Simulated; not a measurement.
All-electron atom: Ra2+ in [Rn]. All-electron calculation, scalar-relativistic Kohn-Sham, BLYP, spin-unpolarised, spherical densities, finite nucleus; Fermi nuclear charge, rms radius 5.7211 fm. Program: a radial shooting solver on a logarithmic mesh with Libxc functionals.

Unscreened Slater integrals over Kohn-Sham orbitals (eV).

integral     value
F0(6p,6p)   11.860
F2(6p,6p)   6.4809
F0(6p,6s)   12.983
G1(6p,6s)   8.0995
F0(6p,5d)   14.510
F2(6p,5d)   4.7683
G1(6p,5d)   1.5209
G3(6p,5d)   1.4069
F0(6p,5p)   14.847
F2(6p,5p)   3.9678
G0(6p,5p)  0.67654
G2(6p,5p)  0.92850
F0(6s,6s)   14.666
F0(6s,5d)   17.291
G2(6s,5d)   3.1629
F0(6s,5p)   17.849
G1(6s,5p)   1.5085
F0(5d,5d)   24.591
F2(5d,5d)   13.023
F4(5d,5d)   8.8258
F0(5d,5p)   26.697
F2(5d,5p)   13.862
G1(5d,5p)   17.183
G3(5d,5p)   10.802
F0(5p,5p)   29.597
F2(5p,5p)   15.991

The calculation behind this took 0.21 s (wall time) on one thread (processor not recorded).
